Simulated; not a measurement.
The numbers below are computed, except where a source is named.
The dysprosium ion Dy4+, 62 electrons, occupied as [Kr] 4d10 4f(5/2: 6, 7/2: 3) 5s2 5p(1/2: 2, 3/2: 3) (not the ground configuration).

Level of theory: Dirac Kohn-Sham, BLYP, spin-unpolarised, spherical densities, finite nucleus; Fermi nuclear charge, rms radius 5.2218 fm (a radial shooting solver on a logarithmic mesh with Libxc functionals).

Energy parts (hartree):
part                       energy
total                 -12164.3069
kinetic                13342.2090
electron-nucleus      -29884.7997
Hartree                 4642.0358
exchange-correlation    -263.7520

Orbitals (lengths in bohr, moments of r in powers of bohr; <r^-3> diverges for s and p1/2):
orbital  occ.  eigenvalue (hartree)      <r>      <r^2>  <r^-3>   <1/r>  small-component weight
1s1/2       2             -1971.405  0.02112  0.0006095       -   74.56                6.07e-02
2s1/2       2             -329.5926  0.08922   0.009461       -   17.86                1.35e-02
2p1/2       2             -313.5950  0.07437   0.006845       -   17.84                1.35e-02
2p3/2       4             -284.1781  0.08143   0.008071   11010   15.62                1.25e-02
3s1/2       2             -74.73317   0.2341    0.06278       -   6.524                4.31e-03
3p1/2       2             -67.74552   0.2238    0.05827       -   6.441                4.25e-03
3p3/2       4             -61.63780   0.2372    0.06523    2367   5.876                3.96e-03
3d3/2       4             -49.60987   0.2096    0.05171   400.4   5.758                3.84e-03
3d5/2       6             -48.27604   0.2138    0.05364   353.0   5.619                3.75e-03
4s1/2       2             -16.18971   0.5295     0.3167       -   2.730                1.38e-03
4p1/2       2             -13.43161   0.5398     0.3319       -   2.623                1.30e-03
4p3/2       4             -12.06214   0.5703     0.3701   531.4   2.429                1.19e-03
4d3/2       4              -7.51513   0.6018     0.4204   76.72   2.210                1.02e-03
4d5/2       6              -7.26644   0.6125     0.4354   66.58   2.162                9.91e-04
5s1/2       2              -3.40725    1.260      1.781       -   1.060                3.03e-04
5p1/2       2              -2.62261    1.390      2.178       -  0.9496                2.49e-04
5p3/2       3              -2.42197    1.473      2.444   77.38  0.8862                2.24e-04
4f5/2       6              -1.84442   0.7869     0.7917   9.986   1.644                6.13e-04
4f7/2       3              -1.80919   0.7973     0.8138   9.608   1.624                6.02e-04

The highest occupied level is 4f7/2 at -49.231 eV. The electron density at the nucleus is 7.405e+05 e/bohr^3. The density falls to 0.001 e/bohr^3 at r = 3.06 bohr. Summed over all electrons, <r^2> = 30.61 bohr^2, which gives a Langevin (diamagnetic) susceptibility term of -24.2 x 10^-6 cm^3/mol.

Time and hardware: the run behind this took 0.21 s (wall time) on one thread (processor not recorded).
